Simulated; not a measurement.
# One elementary step

Start structure (C2H7AlClF, closed shell), relaxed at PBE0-D4/def2-TZVP:

```json
{"atom": "Al1", "x (Å)": "-0.2282", "y (Å)": "-0.2427", "z (Å)": "0.2377"}
{"atom": "C2", "x (Å)": "1.4927", "y (Å)": "0.0171", "z (Å)": "1.1055"}
{"atom": "C3", "x (Å)": "-0.4983", "y (Å)": "-0.7711", "z (Å)": "-1.6143"}
{"atom": "F4", "x (Å)": "-1.5549", "y (Å)": "-0.4279", "z (Å)": "1.2622"}
{"atom": "H5", "x (Å)": "-1.9554", "y (Å)": "1.6168", "z (Å)": "0.9604"}
{"atom": "Cl6", "x (Å)": "-1.1637", "y (Å)": "2.2874", "z (Å)": "0.1894"}
{"atom": "H7", "x (Å)": "2.1827", "y (Å)": "0.5822", "z (Å)": "0.4716"}
{"atom": "H8", "x (Å)": "1.9720", "y (Å)": "-0.9450", "z (Å)": "1.3168"}
{"atom": "H9", "x (Å)": "1.3980", "y (Å)": "0.5471", "z (Å)": "2.0567"}
{"atom": "H10", "x (Å)": "0.1598", "y (Å)": "-0.2182", "z (Å)": "-2.2915"}
{"atom": "H11", "x (Å)": "-0.2754", "y (Å)": "-1.8346", "z (Å)": "-1.7535"}
{"atom": "H12", "x (Å)": "-1.5291", "y (Å)": "-0.6111", "z (Å)": "-1.9410"}
```

The step: C₂H₆AlF ([CH3][Al]([CH3])[F]) + HCl → CH₃AlClF ([CH3][Al]([F])[Cl]) + CH₄; bonds formed: C2–H5; dative contacts that become bonds: Al1–Cl6; bonds broken: Al1–C2, H5–Cl6. Computed with an electronic-structure code (basis: def2-TZVPP and def2-QZVPP); correlated methods freeze the cores. Extrapolation: Hartree–Fock as exp(−7.88 √X), correlation as X^−2.97. Energies below are by CCSD(T) at an estimated basis limit (MP2 extrapolated from triple and quadruple zeta, plus CCSD(T) − MP2 in triple zeta).

**Question.** What are the electronic barrier and the energy of the step, from the start structure to the end structure? (To be estimated.)

**Answer.** Computed: Barrier 41.2 kJ/mol; step energy -154.4 kJ/mol (downhill); reverse barrier, their difference, 195.6 kJ/mol. Barrier and step energy count from the start structure, the reverse barrier from the end structure.

The saddle point: One imaginary mode of 490i cm⁻¹.
```csv
pair,start (Å),saddle (Å),end (Å)
Al1–Cl6,2.70,2.47,2.10
C2–H5,3.80,1.71,1.10
Al1–C2,1.94,2.02,2.87
H5–Cl6,1.29,1.40,2.93
```

Zero-point energy (harmonic, PBE0-D4): ZPE is 215.6 kJ/mol at the start and 212.7 kJ/mol at the saddle, so the barrier goes from 41.2 to 38.3 kJ/mol.

The T1 diagnostic stays at or below 0.011.

Hydrogen chloride, the by-product of chloride precursors, can attack films and sites by steps of this kind.

Labels in which every atom is bracketed show which atoms are joined, not bond orders.

For scale, one of the runs: CCSD(T)/def2-TZVPP, 275 basis functions, launched by `dft run in.yaml --threads 8 --pin off --events-out ev --progress --plain --max-ram 19148MiB`. Time: 100 s of wall clock on 8 CPU threads of an Arm Neoverse V2; the host was shared. Peak host memory: 7.4 GiB.
